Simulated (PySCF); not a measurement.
**A survey of ¹⁹F NMR shifts**

Theoretical values (PySCF): GFN2-xTB structure, GIAO PBE0/pcSseg-1 shieldings. No solvent, non-relativistic Hamiltonian, single conformer, one averaged value for each set of equivalent atoms.

Shieldings were converted by a linear fit to measured shifts: ¹⁹F: δ = 146.13 − 0.903σ +14.6 on sp3 carbon (rms 6.0 ppm, 223 shifts, 7.0 ppm with the 5 outliers that the fit left out vs CFCl3, solution or neat liquid). Occasional misses reach two or three times the rms, and more in compound classes unlike the fitted ones.

Question: Give the ¹⁹F shifts of `CC[P@@](=S)(CO)C(F)(F)F`.

Answer: 
```csv
compound,environment,δ (ppm)
CC[P@@](=S)(CO)C(F)(F)F,fluorine of a CF3 group (×3),-74.8
```

Question: Order these by ¹⁹F shift, lowest first.
A. FC(F)OC1=CCNC1
B. FC(F)(F)[C@@H]1CC[C@H]2O[C@@H]12
C. FC(F)(F)SC1=CCCC1

Answer: A (-84.4 ppm, fluorine of a CF2 group), B (-72.5 ppm, fluorine of a CF3 group), C (-43.5 ppm, fluorine of an SCF3 group).

Timing: 4 timed runs behind this (PBE0/pcSseg-1 NMR shielding; inputs of 16 to 18 atoms) took 40 s to 1.7 min of wall time each, on one thread of Arm Neoverse V1 or Arm Neoverse V2 (where recorded). Some hosts were shared with other jobs, which can slow a run.
